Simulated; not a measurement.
Reaction (formal exchange of groups at a Ga–Si bond): `[SiH3][GaH][SH]` + `C/C=C\F` → `C/C=[CH]\[GaH][SH]` + `F[SiH3]`

Gas-phase electronic energies from the program, PBE0-D4/def2-TZVP geometries. CBS: MP2 limit from def2 TZ/QZ plus the TZ coupled-cluster correction, frozen cores. This one scheme is used for every species. Double bonds are as drawn, so ΔE can hold a change between cis and trans. Functionals use def2-TZVPP. For Ga outer-core shells are correlated without core-valence functions, which leaves a few kJ/mol of doubt a bond. Scalar relativity is left out up to krypton. Each species was taken in one conformer, which may not be the lowest.

`[SiH3][GaH][SH]`:

```xyz
8

Si   -1.165   -0.186    0.593
Ga    0.749   -0.518   -0.824
S     2.364    0.982   -0.785
H    -1.036    1.076    1.372
H    -1.306   -1.317    1.551
H    -2.410   -0.113   -0.219
H     1.026   -1.698   -1.814
H     1.778    1.774    0.127
```

`C/C=C\F`:

```xyz
9

C    -0.008    0.911    0.690
C     0.449   -0.342    0.029
C    -0.210   -1.005   -0.903
F    -1.403   -0.604   -1.366
H    -0.089    0.772    1.772
H     0.709    1.721    0.527
H    -0.978    1.231    0.312
H     1.404   -0.767    0.320
H     0.127   -1.917   -1.382
```

`C/C=[CH]\[GaH][SH]`:

```xyz
12

C     1.522   -0.300    0.229
C     0.326   -1.167    0.418
C    -0.956   -0.801    0.355
Ga   -1.680    0.970    0.000
S    -0.804    2.324   -1.511
H     2.171   -0.348    1.110
H     1.259    0.745    0.058
H     2.125   -0.650   -0.615
H     0.556   -2.209    0.646
H    -1.691   -1.578    0.559
H    -2.955    1.558    0.688
H     0.127    1.456   -1.936
```

`F[SiH3]`:

Z-matrix (Å, degrees):
```
Si
F 1 1.600
H 1 1.482 2 108.3
H 1 1.482 2 108.3 3 -120.0
H 1 1.482 2 108.3 3 120.0
```

```csv
level,ΔE (eV)
PBE-D4,-1.46
PBE0-D4,-1.56
HF/def2-TZVPP,-1.85
MP2/def2-TZVPP,-2.01
```

Q: What does CCSD(T)/CBS give? (Estimate.)

A: Computed: -1.86 eV. The listed levels differ from it by 0.40, 0.30, 0.01, -0.15 eV.

Largest T1 diagnostic among the species: 0.014.

The D4 term adds −0.06 eV with B3LYP and −0.04 eV with PBE0; it sums over pairs of atoms, weighted by their polarisabilities, and B3LYP, whose exchange is more repulsive, gets the larger term. From PBE to PBE0 (25 % exact exchange), in def2-TZVPP and without D4, ΔE moves by −0.10 eV.

B3LYP here is the variant with VWN-RPA as its local correlation; programs differ in this.

CCSD(T)/CBS has its own doubt, a few kJ/mol and more with outer-core shells, so smaller differences from it don't rank the levels.

Wall-clock times of runs on species here (5 to 12 atoms): PBE-D4/def2-TZVPP single point (4 runs), 0.65 to 6.5 s each on 2 to 4 threads; PBE0-D4/def2-TZVPP single point (4 runs), 0.55 to 9 s each on 2 to 4 threads; PBE0-D4/def2-TZVP relaxation (4 runs), 2.8 s to 1.8 min each on 2 to 4 threads; CCSD(T)/def2-TZVPP single point (4 runs), 1.4 s to 6.8 min each on 2 to 4 threads; PBE0-D4/def2-TZVP vibrational analysis (2 runs), 7.5 s to 2.4 min each on 2 threads. They ran on Intel Xeon Platinum 8259CL or Intel Xeon at 2.5 GHz (where recorded). Some hosts were shared with other jobs. The program was a development build.
